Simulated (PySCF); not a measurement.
Magnetic shielding above rings: a mixed set.

Probes without a nucleus sit at each ring's centroid and 1 Å off its mean plane on both sides; NICS is minus the shielding there, NICSzz its component along the normal. Level: GIAO PBE0/pcSseg-1 (PySCF, non-relativistic, gas phase) on the GFN2-xTB geometries, one conformer each. Atom numbers follow the mapped SMILES.

Question: Order these rings by mean NICS(1)zz, lowest (most negative) first (ppm).
A. ring C4–C6–C7 in `[CH3:1][C:2]#[C:3][C@@:4]1([SiH3:5])[CH2:6][C@H:7]1[C:8]([CH3:9])=[O:10]`
B. ring C4–C5–C6–C7–C9–C10 in `[O:1]=[N+:2]([O-:3])[c:4]1[cH:5][cH:6][c:7]([Cl:8])[cH:9][cH:10]1`
C. ring C4–C5–C6–O7–C8 in `[CH3:1][CH:2]([CH3:3])[c:4]1[cH:5][cH:6][o:7][c:8]1[C:9](=[O:10])[Cl:11]`
D. ring C4–O5–C6 in `[CH3:1][CH2:2][CH2:3][C@@H:4]1[O:5][C@H:6]1[O:7][CH:8]([F:9])[F:10]`
E. ring C4–C5–C6–C7–C8–S9 in `[CH2:1]=[CH:2][CH2:3][C@@H:4]1[CH2:5][CH2:6][CH2:7][CH2:8][S:9]1`
F. ring Si5–O7–C8–C9–O10 in `[CH3:1][CH:2]([CH3:3])[O:4][Si:5]1([NH2:6])[O:7][CH2:8][CH2:9][O:10]1`
G. ring Si4–C5–Si6–C7–C9 in `[CH3:1][CH2:2][O:3][Si@@H:4]1[CH2:5][SiH2:6][C@H:7]([F:8])[CH2:9]1`

Answer: B (-25.7), C (-23.7), A (-22.3), D (-18.7), F (-3.3), G (0.6), E (3.6).

```
                         SMILES                                                      ring  NICS(0)  NICS(1)  NICS(1)zz  HOMA  rms pucker (Å)  ring atoms with four or more neighbours
       O=[N+]([O-])c1ccc(Cl)cc1          6-membered carbocycle; formal bonds all aromatic     -9.3    -10.8      -25.7  0.99            0.00                                        0
            CC(C)c1ccoc1C(=O)Cl         5-membered ring with O; formal bonds all aromatic    -11.1    -10.2      -23.7  0.57            0.00                                        0
CC#C[C@@]1([SiH3])C[C@H]1C(C)=O            3-membered carbocycle; formal bonds all single    -45.0     -8.6      -22.3     –            0.00                                        3
        CCC[C@@H]1O[C@H]1OC(F)F           3-membered ring with O; formal bonds all single    -44.4     -6.3      -18.7     –            0.00                                        2
            CC(C)O[Si]1(N)OCCO1  5-membered ring with 2 O and Si; formal bonds all single     -6.8     -2.4       -3.3     –            0.09                                        3
   CCO[Si@@H]1C[SiH2][C@H](F)C1        5-membered ring with 2 Si; formal bonds all single     -4.2     -3.3        0.6     –            0.20                                        5
              C=CC[C@@H]1CCCCS1           6-membered ring with S; formal bonds all single     -2.7     -1.9        3.6     –            0.27                                        5
```

NICS(0) gives another order. The isotropic NICS(1) gives another order. HOMA uses Krygowski's 1993 parameters; it is left out where a ring has a four-coordinate atom, a triple bond, no multiple bond or a kind of bond without parameters. NICS(1) and NICS(1)zz are means over the two faces.

Cost: 7 timed runs behind this (PBE0/pcSseg-1 NMR shielding; inputs of 14 to 23 atoms) took 43 s to 3.4 min of wall time each (median 92 s), on one thread of various Arm Neoverse and Intel Xeon processors (where recorded). Some hosts were shared, so the times are rough.
